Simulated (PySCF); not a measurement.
Species: `C[P@@H](=O)c1ccc(cc1)F`. The columns A, B, C and D hold Mulliken, IAO, Hirshfeld and ESP-fitted charges (e) of one PBE0/pcSseg-1 density (PySCF), in a shuffled order. Coordinates in Å (GFN2-xTB); the density's dipole moment is (-0.22, -2.49, -2.46) D.

```json
{"atom": "C1", "x": "2.685", "y": "-0.055", "z": "-0.779", "A": "-0.597", "B": "-0.161", "C": "-0.693", "D": "-0.521"}
{"atom": "P2", "x": "1.776", "y": "0.039", "z": "0.802", "A": "+0.966", "B": "+0.413", "C": "+1.433", "D": "+0.914"}
{"atom": "O3", "x": "2.174", "y": "1.161", "z": "1.651", "A": "-0.667", "B": "-0.400", "C": "-0.925", "D": "-0.609"}
{"atom": "C4", "x": "0.013", "y": "-0.001", "z": "0.386", "A": "-0.314", "B": "-0.064", "C": "-0.295", "D": "-0.510"}
{"atom": "C5", "x": "-0.750", "y": "1.117", "z": "0.691", "A": "+0.016", "B": "-0.031", "C": "-0.124", "D": "+0.009"}
{"atom": "C6", "x": "-2.097", "y": "1.147", "z": "0.380", "A": "-0.357", "B": "-0.059", "C": "-0.188", "D": "-0.124"}
{"atom": "C7", "x": "-2.653", "y": "0.042", "z": "-0.240", "A": "+0.449", "B": "+0.098", "C": "+0.306", "D": "+0.330"}
{"atom": "F8", "x": "-3.962", "y": "0.059", "z": "-0.555", "A": "-0.212", "B": "-0.081", "C": "-0.265", "D": "-0.278"}
{"atom": "C9", "x": "-1.910", "y": "-1.087", "z": "-0.549", "A": "-0.349", "B": "-0.063", "C": "-0.191", "D": "-0.134"}
{"atom": "C10", "x": "-0.567", "y": "-1.103", "z": "-0.229", "A": "-0.025", "B": "-0.040", "C": "-0.136", "D": "+0.016"}
{"atom": "H11", "x": "2.515", "y": "0.881", "z": "-1.311", "A": "+0.181", "B": "+0.057", "C": "+0.173", "D": "+0.163"}
{"atom": "H12", "x": "2.368", "y": "-0.893", "z": "-1.392", "A": "+0.145", "B": "+0.050", "C": "+0.159", "D": "+0.142"}
{"atom": "H13", "x": "3.746", "y": "-0.137", "z": "-0.549", "A": "+0.171", "B": "+0.058", "C": "+0.172", "D": "+0.163"}
{"atom": "H14", "x": "1.991", "y": "-1.217", "z": "1.375", "A": "-0.085", "B": "-0.010", "C": "-0.107", "D": "+0.017"}
{"atom": "H15", "x": "-0.268", "y": "1.951", "z": "1.180", "A": "+0.150", "B": "+0.057", "C": "+0.180", "D": "+0.106"}
{"atom": "H16", "x": "-2.714", "y": "2.002", "z": "0.607", "A": "+0.198", "B": "+0.062", "C": "+0.175", "D": "+0.117"}
{"atom": "H17", "x": "-2.390", "y": "-1.927", "z": "-1.027", "A": "+0.195", "B": "+0.059", "C": "+0.173", "D": "+0.113"}
{"atom": "H18", "x": "0.035", "y": "-1.973", "z": "-0.452", "A": "+0.133", "B": "+0.054", "C": "+0.153", "D": "+0.086"}
```

Question: Which column most likely holds the ESP-fitted charges?

Answer: A. Σ q r misses the density's dipole by 0.03 D (A), 0.87 D (B), 1.63 D (C), 2.27 D (D). Charges fitted to the outside potential are the only set here that is tied to the molecule's multipoles.

Question: And the Hirshfeld charges?

Answer: B. The mean sizes are 0.101 e (B), 0.242 e (D), 0.290 e (A), 0.325 e (C), and Hirshfeld charges are commonly the smallest of these schemes.

As computed, A = ESP-fitted, B = Hirshfeld, C = IAO, D = Mulliken. Hydrogens on carbon: ESP-fitted +0.13 to +0.20, Hirshfeld +0.05 to +0.06, IAO +0.15 to +0.18, Mulliken +0.09 to +0.16 e.

The IAO scheme projects the occupied orbitals on a minimal set of polarised atomic orbitals and counts the electrons in each atom's part of it. The Mulliken scheme counts on each atom the diagonal of the density matrix times the overlap matrix over that atom's basis functions.

Isolated species at its GFN2-xTB geometry (one conformer only).

The values belong to the conformer `[CH3:1][P@@H:2](=[O:3])[c:4]1[cH:5][cH:6][c:7]([F:8])[cH:9][cH:10]1`: C1–P2–C4–C5 -116°.

Timing: the PBE0/pcSseg-1 NMR shielding run behind this (18 atoms in its input) took 1.9 min of wall time on one thread (processor not recorded).
